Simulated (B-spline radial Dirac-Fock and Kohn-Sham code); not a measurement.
## Ac⁷⁹⁺: eigenvalues, ΔSCF and the reference

System: Ac⁷⁹⁺, [He] 2s2 2p6.

The density-functional columns are spherical, spin-unpolarised Dirac-Kohn-Sham results without Breit or QED terms: −ε is minus the orbital energy of the initial state and ΔSCF the difference of two total energies. The reference in the last column comes from multi-electron Dirac-Fock with separately optimised hole states, Breit and Lamb-shift corrections added in first order. All numbers are from a radial finite-basis atomic code, in eV; a selection of levels is shown. The Kohn-Sham columns are given as differences from the reference. For the 1s level of heavy atoms much of the gap between ΔSCF and the reference is the Breit and QED part, -635.7 eV here; for other levels the error of the functional can be larger.

```
level  LDA −ε − DF  LDA ΔSCF − DF  Dirac-Fock
    K       -155.6         +646.5    114911.5
   L1       -198.1           +1.7     27451.2
   L2       -123.7         +123.9     26803.7
   L3       -158.2          +48.1     23478.9
```

For the outermost level NIST gives 23480 ± 140 eV (theoretical); the differences from it are LDA −ε -159.33, LDA ΔSCF +46.95, Dirac-Fock -1.14 eV.

Values without a named source are computed, but for edge energies of neutral atoms, which are taken from tables.
